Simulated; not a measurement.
`CCCCCCCBr` + `CCCCCCC` → `CCCCCCCCCCCC` + `CCBr`  (formal exchange of groups at a C–C bond)

Gas-phase electronic energies from the program, PBE0-D4/def2-TZVP geometries. CBS: MP2 limit from def2 TZ/QZ plus the TZ coupled-cluster correction, frozen cores. For Br outer-core shells are correlated without core-valence functions, which leaves a few kJ/mol of doubt a bond. Scalar relativity is left out up to krypton. One conformer a species, not always the lowest.

```csv
species,MP2/def2-QZVPP energy (Eh)
`CCCCCCCBr`,-2848.30153
`CCCCCCC`,-275.83238
`CCCCCCCCCCCC`,-472.00572
`CCBr`,-2652.12512
```

**Question.** Work out ΔE.

**Answer.** ΔE = (-472.00572) + (-2652.12512) − (-2848.30153) − (-275.83238) = 0.00307 Eh = +8.1 kJ/mol. CCSD(T)/CBS gives +8.2 kJ/mol.

Largest T1 diagnostic among the species: 0.009.

The D4 term adds −11.8 kJ/mol with B3LYP and −8.4 kJ/mol with PBE0; it sums over pairs of atoms, weighted by their polarisabilities, and B3LYP, whose exchange is more repulsive, gets the larger term. Leaving LDA and LC-ωPBE aside and taking each functional with its dispersion term where it has one, the values, not all of them listed here, spread over 8.1 kJ/mol, from ωB97M-V to B2PLYP. LDA lies −9.4 kJ/mol from PBE without D4. In def2-TZVPP, CCSD(T) changes the Hartree–Fock value by −15.1 kJ/mol (the triples alone add −2.1 kJ/mol) and MP2 changes it by −14.6 kJ/mol.

B3LYP here is the variant with VWN-RPA as its local correlation; programs differ in this.

Wall times of runs on species here (8 to 38 atoms): PBE0-D4/def2-TZVPP single point (4 runs), 1.7 to 11 s each on 2 to 11 threads, plus one NVIDIA H100 GPU for 3 of the runs; PBE0-D4/def2-TZVP vibrational analysis, 60 s on 2 threads. The processor was AMD EPYC 7R13 (where recorded). Some hosts and some GPUs were shared, so the times are rough. The program was a development build.
